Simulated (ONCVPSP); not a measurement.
**Pseudopotential generation for vanadium: ONCV, PBE, scalar-relativistic.**

```
Element                 : vanadium
Generator               : ONCVPSP 4.0.1
Type                    : optimised norm-conserving Vanderbilt (ONCV)
Functional              : PBE
Relativity              : scalar-relativistic
Frozen core             : [Ne]
Valence charge          : 13
Reference configuration : 3s2 3p6 3d4 4s1
Partial waves           : 3s+4s: rc 1.35 bohr, ncon 5, nbas 9, qcut 9.6 1/bohr, 2 projectors; 3p: rc 1.00 bohr, ncon 3, nbas 7, qcut 8.2 1/bohr, 3 projectors, debl 2.9 Ha; 3d: rc 1.35 bohr, ncon 3, nbas 8, qcut 12.2 1/bohr, 1 projector
Local potential         : polynomial inside 0.95 bohr (lpopt 5, dvloc0 0 Ha)
Core correction         : none
```

All-electron outer shells of the reference configuration (PBE, scalar-relativistic, ld1.x):

| shell | level (eV) | outermost node (bohr) | outermost maximum (bohr) |
| --- | --- | --- | --- |
| 2p | -499.08 | – | 0.21 |
| 3s | -66.58 | 0.38 | 0.82 |
| 3p | -40.53 | 0.35 | 0.85 |
| 4s | -3.87 | 1.18 | 2.90 |
| 3d | -2.43 | – | 0.92 |

**Question.** Estimate the cutoffs (Ha) at which the residual kinetic energy of the hardest occupied pseudo-wave falls to 1 and 0.1 mHa per electron.

**Answer.** 50 Ha and 95 Ha.

**Question.** Does the potential have ghost states?

**Answer.** No bound ghost flagged; no localised positive-energy state flagged.

Its largest configuration-test error is +4.0 meV (3s2 3p6 3d3 4s2). 2 of 4 tests not solved or not reliable.

Time and hardware: the ONCVPSP run behind this took 3.5 s of wall time on one thread (processor not recorded).
